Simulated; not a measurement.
Coulomb parameter of the 5f shell of the protactinium ion Pa2+ in the model configuration [Rn] 5f1.5 6d1.5, as a second difference U = [E(n + 1) + E(n - 1) - 2 E(n)] / (1)^2 with all orbitals relaxed. "Bare": the charge of the atom changes with n. "Screened": the 6d shell takes up the change at fixed total charge, which measures U(5f,5f) + U(6d,6d) - 2 U(5f,6d). Method: scalar-relativistic Kohn-Sham, SCAN, spin-unpolarised, spherical densities, finite nucleus; meta-GGA in the generalised Kohn-Sham scheme; Fermi nuclear charge, rms radius 5.6995 fm; computed with a radial shooting solver on a logarithmic mesh with Libxc functionals.

| case | configuration | E - E(n) (eV) |
|---|---|---|
| start | [Rn] 5f1.5 6d1.5 | 0.000 |
| bare +1 | [Rn] 5f2.5 6d1.5 | -10.774 |
| bare -1 | [Rn] 5f0.5 6d1.5 | 22.521 |
| screened +1 | [Rn] 5f2.5 6d0.5 | -1.060 |
| screened -1 | [Rn] 5f0.5 6d2.5 | 2.971 |

U(bare) = 11.747 eV, U(screened by 6d) = 1.911 eV, against the Slater integral F0(5f,5f) = 16.643 eV with frozen orbitals.

Timing: 5 timed runs behind this took 0.22 to 0.24 s of wall time each (median 0.23 s), on one thread (processor not recorded).
